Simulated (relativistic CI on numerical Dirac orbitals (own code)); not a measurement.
**Calculated levels, Cn CII**

Calculated at this level of theory: Dirac-Coulomb-Breit CI, KLI orbitals optimised for each configuration, QED by a radiative potential, unscaled Slater integrals (own radial code, finite nucleus).

CI space (outside the closed core [Ne]): 3s, 3p, 3d, 4s, 4p, 4d, 4f, 5s, 5p, 5d, 5f, 5g, 6s, 6p, 6d. Levels of other configurations are missing.

The lowest level is 3s ²S1/2, with 100 % of that term; Hund's rules for 3s give ²S with J = 1/2, in agreement.

| No. | Configuration | Term | J | E (eV) | % | Next component (%) | Lifetime (s) | jj configuration (%) |
| --- | --- | --- | --- | --- | --- | --- | --- | --- |
| 1 | 3s | ²S | 1/2 | 0.0 | 100 |  |  | 3s (100) |
| 2 | 3p | ²P° | 1/2 | 302.8 | 100 |  | 1.14e-11 | 3p1/2 (100) |
| 3 | 3p | ²P° | 3/2 | 3383.8 | 100 |  | 6.81e-15 | 3p3/2 (100) |
| 4 | 3d | ²D | 3/2 | 3695.2 | 100 |  | 8.99e-15 | 3d3/2 (100) |
| 5 | 3d | ²D | 5/2 | 4256.5 | 100 |  | 3.71e-13 | 3d5/2 (100) |
| 6 | 4s | ²S | 1/2 | 9538.1 | 100 |  | 1.59e-15 | 4s (100) |
| 7 | 4p | ²P° | 1/2 | 9659.1 | 100 |  | 1.32e-15 | 4p1/2 (100) |
| 8 | 4p | ²P° | 3/2 | 10912.5 | 100 |  | 5.53e-15 | 4p3/2 (100) |
| 9 | 4d | ²D | 3/2 | 11029.9 | 100 |  | 1.76e-15 | 4d3/2 (100) |
| 10 | 4d | ²D | 5/2 | 11272.7 | 100 |  | 1.34e-15 | 4d5/2 (100) |
| 11 | 4f | ²F° | 5/2 | 11325.2 | 100 |  | 6.11e-16 | 4f5/2 (100) |
| 12 | 4f | ²F° | 7/2 | 11432.2 | 100 |  | 6.58e-16 | 4f7/2 (100) |
| 13 | 5s | ²S | 1/2 | 13685.0 | 100 |  | 2.13e-15 | 5s (100) |
| 14 | 5p | ²P° | 1/2 | 13744.2 | 100 |  | 1.73e-15 | 5p1/2 (100) |
| 15 | 5p | ²P° | 3/2 | 14368.6 | 100 |  | 6.44e-15 | 5p3/2 (100) |
| 16 | 5d | ²D | 3/2 | 14425.8 | 100 |  | 2.25e-15 | 5d3/2 (100) |
| 17 | 5d | ²D | 5/2 | 14550.8 | 100 |  | 1.83e-15 | 5d5/2 (100) |
| 18 | 5f | ²F° | 5/2 | 14577.3 | 100 |  | 1.16e-15 | 5f5/2 (100) |
| 19 | 5f | ²F° | 7/2 | 14632.5 | 100 |  | 1.25e-15 | 5f7/2 (100) |
| 20 | 5g | ²G | 7/2 | 14635.8 | 100 |  | 2.05e-15 | 5g7/2 (100) |
| 21 | 5g | ²G | 9/2 | 14668.1 | 100 |  | 2.11e-15 | 5g9/2 (100) |
| 22 | 6s | ²S | 1/2 | 15842.6 | 100 |  | 3.12e-15 | 6s (100) |
| 23 | 6p | ²P° | 1/2 | 15875.7 | 100 |  | 2.52e-15 | 6p1/2 (100) |
| 24 | 6p | ²P° | 3/2 | 16229.7 | 100 |  | 8.35e-15 | 6p3/2 (100) |
| 25 | 6d | ²D | 3/2 | 16261.8 | 100 |  | 3.18e-15 | 6d3/2 (100) |
| 26 | 6d | ²D | 5/2 | 16334.2 | 100 |  | 2.69e-15 | 6d5/2 (100) |

Energies count from the lowest computed level; ° marks odd parity; lifetimes are radiative, by E1, M1, E2, M2 decay to levels of this space only. Filled j subshells are mostly left out of the jj labels.

The mean weight of the leading LS term, summed over parents, in these 26 levels is 100 %, and that of the leading jj configuration (from the same eigenvectors) 100 %.

At this charge energies of transitions that change n are usually good to better than 1 %, and those within a shell (Δn = 0) to a few per cent.

Time and hardware: the run behind this took 1.1 s on one thread (processor not recorded).
